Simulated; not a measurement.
Calculated with an electronic-structure code (gas phase, PBE0-D4/def2-TZVP geometries, no zero-point term in ΔE). CCSD(T)/CBS adds triple-zeta CCSD(T) − MP2 to the extrapolated MP2 energy (def2 sets, frozen cores). This one scheme is used for every species. DFT in def2-TZVPP. One conformer a species, not always the lowest.

Reaction (formal exchange of groups at a B–O bond): `COB(N)S` + `CCCF` → `NB(F)S` + `CCCOC`

`COB(N)S`:

Cartesian coordinates in Å:
```
C -0.604 -0.047 1.561
O -0.431 -0.649 0.306
B 0.237 -0.077 -0.738
N 0.321 -0.808 -1.933
S 1.036 1.580 -0.703
H -1.161 0.893 1.484
H -1.177 -0.736 2.183
H 0.356 0.146 2.052
H 0.789 -0.482 -2.757
H -0.096 -1.719 -2.016
H 0.731 1.899 0.561
```

`CCCF`:

Cartesian coordinates in Å:
```
C -0.329 1.170 -0.424
C 0.513 -0.091 -0.341
C 0.015 -1.068 0.693
F -1.262 -1.504 0.370
H -1.365 0.931 -0.673
H 0.052 1.850 -1.189
H -0.330 1.707 0.529
H 0.542 -0.595 -1.312
H 1.549 0.157 -0.086
H -0.041 -0.605 1.684
H 0.657 -1.952 0.749
```

`NB(F)S`:

```xyz
7

N     0.370   -0.388   -1.065
B     0.024    0.261    0.119
F     0.343    1.552    0.272
S    -0.853   -0.614    1.459
H     0.165   -1.353   -1.252
H     0.853    0.090   -1.805
H    -0.903    0.452    2.272
```

`CCCOC`:

Z-matrix (Å, degrees):
```
C
C 1 1.518
H 1 1.094 2 111.4
H 1 1.094 2 111.4 3 -120.1
H 1 1.092 2 111.2 3 120.0
C 2 1.510 1 112.1 3 60.1
H 2 1.094 1 110.4 3 -178.8
H 2 1.094 1 110.4 3 -61.1
O 6 1.403 2 109.4 1 -180.0
H 6 1.103 2 110.2 1 58.9
H 6 1.103 2 110.2 1 -58.8
C 9 1.398 6 112.5 2 -180.0
H 12 1.090 9 107.7 6 -180.0
H 12 1.100 9 111.6 6 -60.6
H 12 1.100 9 111.6 6 60.6
```

```json
{"level": "r2SCAN-D4", "ΔE (kJ/mol)": "-29.9", "difference from CCSD(T)/CBS": "0.2"}
{"level": "ωB97X-V", "ΔE (kJ/mol)": "-29.2", "difference from CCSD(T)/CBS": "0.9"}
{"level": "B2PLYP", "ΔE (kJ/mol)": "-31.1", "difference from CCSD(T)/CBS": "-1.0"}
{"level": "PBE", "ΔE (kJ/mol)": "-30.0", "difference from CCSD(T)/CBS": "0.1"}
{"level": "r2SCAN", "ΔE (kJ/mol)": "-30.1", "difference from CCSD(T)/CBS": "0.0"}
{"level": "SCS-MP2/def2-TZVPP", "ΔE (kJ/mol)": "-32.6", "difference from CCSD(T)/CBS": "-2.5"}
{"level": "CCSD/def2-TZVPP", "ΔE (kJ/mol)": "-32.6", "difference from CCSD(T)/CBS": "-2.5"}
{"level": "CCSD(T)/def2-TZVPP", "ΔE (kJ/mol)": "-32.0", "difference from CCSD(T)/CBS": "-1.9"}
{"level": "MP2/def2-QZVPP", "ΔE (kJ/mol)": "-32.3", "difference from CCSD(T)/CBS": "-2.2"}
{"level": "HF/CBS(def2)", "ΔE (kJ/mol)": "-32.7", "difference from CCSD(T)/CBS": "-2.6"}
{"level": "CCSD(T)/CBS", "ΔE (kJ/mol)": "-30.1", "difference from CCSD(T)/CBS": "0"}
```

Largest T1 diagnostic among the species: 0.012.

CCSD(T)/CBS has its own doubt, a few kJ/mol and more with outer-core shells, so smaller differences from it don't rank the levels.

Wall-clock times of runs on species here (7 to 15 atoms): PBE0-D4/def2-TZVPP single point (4 runs), 1.7 to 3.2 s each on 2 to 4 threads; r2SCAN-D4/def2-TZVPP single point (4 runs), 2.6 to 5.5 s each on 2 to 4 threads; CCSD(T)/def2-QZVPP single point, 14 s on one NVIDIA H100 GPU, with 2 threads; MP2/def2-QZVPP single point (3 runs), 13 to 36 s each on 4 threads; CCSD(T)/def2-TZVPP single point (4 runs), 5.5 s to 14 min each on 2 to 4 threads, plus one NVIDIA H100 GPU for one of the runs; PBE0-D4/def2-TZVP vibrational analysis (3 runs), 71 s to 3.6 min each on 4 threads. They ran on various AMD EPYC, Arm Neoverse and Intel Xeon processors. The hosts and some GPUs were shared, and the program was a development build.
